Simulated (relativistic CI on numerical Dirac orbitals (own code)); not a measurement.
Radial parameters of Md92+

Computed by Dirac-Coulomb-Breit CI, separate exchange-only KLI orbitals for each configuration, a model potential for QED, unscaled Slater integrals (own radial code, finite nucleus).

Slater integrals F^k, G^k are unscaled and averaged over j, outside the closed core 1s2; ζ comes from projecting the Hamiltonian with its Breit term on Σ l·s of the shell.

- 2s²2p⁵: ζ(2p) = 3.381e+07 cm⁻¹; <r>(2p) = 0.04539, <r^2>(2p) = 0.002568 (bohr units).
- 2s²2p⁴3s: F^2(2p,2p) = 2.0019e+06, ζ(2p) = 3.4092e+07, G^1(2p,3s) = 235450 cm⁻¹; <r>(2p) = 0.04521, <r^2>(2p) = 0.002548, <r>(3s) = 0.1169, <r^2>(3s) = 0.01578 (bohr units).
- 2s²2p⁴3p: F^2(2p,2p) = 2.0012e+06, ζ(2p) = 3.4096e+07, F^2(2p,3p) = 591950, G^0(2p,3p) = 258240, G^2(2p,3p) = 264660, ζ(3p) = 9.7071e+06 cm⁻¹; <r>(2p) = 0.04523, <r^2>(2p) = 0.00255, <r>(3p) = 0.1187, <r^2>(3p) = 0.0165 (bohr units).

Averages of the first 10 configurations, taken without configuration mixing, which lowers the lowest level and can move excited configurations by several eV; other configurations of the list can lie among them:

```json
{"Configuration": "2s²2p⁵", "Parity": "odd", "States": "6", "Average energy above the lowest level (eV)": "2097.4"}
{"Configuration": "2s2p⁶", "Parity": "even", "States": "2", "Average energy above the lowest level (eV)": "7092.4"}
{"Configuration": "2s²2p⁴3s", "Parity": "even", "States": "30", "Average energy above the lowest level (eV)": "19749.6"}
{"Configuration": "2s²2p⁴3p", "Parity": "odd", "States": "90", "Average energy above the lowest level (eV)": "21184.2"}
{"Configuration": "2s²2p⁴3d", "Parity": "even", "States": "150", "Average energy above the lowest level (eV)": "22225.8"}
{"Configuration": "2p⁶3s", "Parity": "even", "States": "2", "Average energy above the lowest level (eV)": "29758.4"}
{"Configuration": "2p⁶3p", "Parity": "odd", "States": "6", "Average energy above the lowest level (eV)": "31170.5"}
{"Configuration": "2p⁶3d", "Parity": "even", "States": "10", "Average energy above the lowest level (eV)": "32214.1"}
{"Configuration": "2s2p⁵3s", "Parity": "odd", "States": "24", "Average energy above the lowest level (eV)": "24705.9"}
{"Configuration": "2s2p⁵3p", "Parity": "even", "States": "72", "Average energy above the lowest level (eV)": "26129.3"}
```

The run behind this took 0.4 s of wall time on one thread (processor not recorded).
